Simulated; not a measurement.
Program: an electronic-structure code. Geometries: PBE0-D4/def2-TZVP. ΔE: electronic, gas phase. CCSD(T)/CBS adds triple-zeta CCSD(T) − MP2 to the extrapolated MP2 energy (def2 sets, frozen cores). This one scheme is used for every species. DFT in def2-TZVPP. Elements past krypton have def2 core potentials. For Sb outer-core shells are correlated without core-valence functions, which leaves a few kJ/mol of doubt a bond. One conformer a species, not always the lowest.

Reaction (ligand exchange at the Sb–O bond): `[OH][SbH2]` + `C#CO` → `C#C[O][SbH2]` + H₂O

```json
{"level": "PBE-D4", "ΔE (kJ/mol)": "-25.9"}
{"level": "revPBE-D4", "ΔE (kJ/mol)": "-28.2"}
{"level": "B97M-V", "ΔE (kJ/mol)": "-25.9"}
{"level": "HF/def2-TZVPP", "ΔE (kJ/mol)": "-22.9"}
```

What does CCSD(T)/CBS give? (Best estimate.)

The calculation gave: -27.8 kJ/mol. The listed levels differ from it by 1.9, -0.4, 1.9, 4.9 kJ/mol.

Largest T1 diagnostic among the species: 0.015.

The D4 term adds −6.2 kJ/mol with B3LYP and −3.5 kJ/mol with PBE0; it sums over pairs of atoms, weighted by their polarisabilities, and B3LYP, whose exchange is more repulsive, gets the larger term. Leaving LDA and LC-ωPBE aside and taking each functional with its dispersion term where it has one, the values, not all of them listed here, spread over 6.3 kJ/mol, from BLYP-D4 to ωB97X-V.

B3LYP here is the variant with VWN-RPA as its local correlation; programs differ in this.

CCSD(T)/CBS has its own doubt, a few kJ/mol and more with outer-core shells, so smaller differences from it don't rank the levels.

Wall times of runs on species here (3 to 7 atoms): BLYP-D4/def2-TZVPP single point (4 runs), 0.2 to 1.6 s each; PBE-D4/def2-TZVPP single point (4 runs), 0.25 to 2 s each; B97M-V/def2-TZVPP single point (4 runs), 0.55 to 5.5 s each; PBE0-D4/def2-TZVP vibrational analysis (4 runs), 0.8 to 75 s each. They ran on 2 to 4 threads of various AMD EPYC and Arm Neoverse processors (where recorded). Some hosts were shared, and the program was a development build.
